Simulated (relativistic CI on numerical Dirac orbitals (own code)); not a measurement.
**Radial parameters of Bh⁹⁶⁺**

Method of calculation: Dirac-Coulomb-Breit CI, separate exchange-only KLI orbitals for each configuration, a model potential for QED, unscaled Slater integrals (own radial code, finite nucleus).

Slater integrals F^k, G^k are unscaled and averaged over j, outside the closed core [Ne]; ζ comes from projecting the Hamiltonian with its Breit term on Σ l·s of the shell.

- 3p: ζ(3p) = 1.2811e+07 cm⁻¹; <r>(3p) = 0.1116, <r^2>(3p) = 0.01463 (bohr units).
- 3d: ζ(3d) = 1.469e+06 cm⁻¹; <r>(3d) = 0.102, <r^2>(3d) = 0.01201 (bohr units).
- 4p: ζ(4p) = 5.2249e+06 cm⁻¹; <r>(4p) = 0.2122, <r^2>(4p) = 0.05164 (bohr units).

Averages of the first 10 configurations, taken without configuration mixing, which lowers the lowest level and can move excited configurations by several eV; other configurations of the list can lie among them:

```csv
Configuration,Parity,States,Average energy above the lowest level (eV)
3s,even,2,0.2
3p,odd,6,1879.8
3d,even,10,3242.1
4s,even,2,8372.8
4p,odd,6,9137.8
4d,even,10,9691.2
4f,odd,14,9871.2
5s,even,2,12032.3
5p,odd,6,12413.4
5d,even,10,12690.3
```

The run behind this took 0.44 s on one thread (processor not recorded).
